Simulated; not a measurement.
Values are calculated unless marked as measured or tabulated.
Pa, 91 electrons, occupied as [Rn] 5f2 6d3 (not the ground configuration).

Level of theory: Dirac Kohn-Sham, PBE, spin-unpolarised, spherical densities, finite nucleus; open shells fill j = l - 1/2 first; Fermi nuclear charge, rms radius 5.6995 fm (a radial shooting solver on a logarithmic mesh with Libxc functionals).

Energy parts (hartree):
| part | energy |
|---|---|
| total | -27286.3057 |
| kinetic | 33179.7906 |
| electron-nucleus | -70207.1673 |
| Hartree | 10210.0423 |
| exchange-correlation | -468.9713 |

Orbitals (lengths in bohr, moments of r in powers of bohr; r(max) is where P^2 peaks):
orbital  occ.  eigenvalue (hartree)    r(max)  small-component weight
1s1/2       2             -4138.962  0.008290                1.24e-01
2s1/2       2             -769.7806   0.04938                2.92e-02
2p1/2       2             -742.7208   0.03532                2.93e-02
2p3/2       4             -609.5056   0.04413                2.49e-02
3s1/2       2             -193.5040    0.1393                1.00e-02
3p1/2       2             -181.0437    0.1290                9.96e-03
3p3/2       4             -150.4425    0.1465                8.66e-03
3d3/2       4             -130.3618    0.1128                8.56e-03
3d5/2       6             -124.1153    0.1174                8.23e-03
4s1/2       2             -48.86446    0.3103                3.61e-03
4p1/2       2             -43.23837    0.3062                3.51e-03
4p3/2       4             -35.30662    0.3403                3.01e-03
4d3/2       4             -26.25053    0.3284                2.80e-03
4d5/2       6             -24.78688    0.3382                2.68e-03
4f5/2       6             -12.89827    0.2888                2.34e-03
4f7/2       8             -12.52100    0.2931                2.29e-03
5s1/2       2             -10.68809    0.6477                1.14e-03
5p1/2       2              -8.52151    0.6673                1.05e-03
5p3/2       4              -6.67697    0.7390                8.81e-04
5d3/2       4              -3.49341    0.8025                6.92e-04
5d5/2       6              -3.22114    0.8263                6.55e-04
6s1/2       2              -1.59362     1.388                2.73e-04
6p1/2       2              -0.97823     1.521                2.15e-04
6p3/2       4              -0.68461     1.718                1.64e-04
6d3/2       3              -0.05924     2.491                5.10e-05
6d5/2       0              -0.04555     2.647                4.29e-05
5f5/2       2              -0.02994     1.105                2.49e-04
5f7/2       0              -0.00565     1.129                2.31e-04

The highest occupied level is 5f5/2 at -0.815 eV. The configuration is held as typed, so some empty levels lie below it. The density falls to 0.001 e/bohr^3 at r = 5.12 bohr. The electron density at the nucleus is 5.723e+06 e/bohr^3. Summed over all electrons, <r^2> = 103.6 bohr^2, which gives a Langevin (diamagnetic) susceptibility term of -82.1 x 10^-6 cm^3/mol.

The calculation behind this needed 0.21 s (wall time) on one thread (processor not recorded).
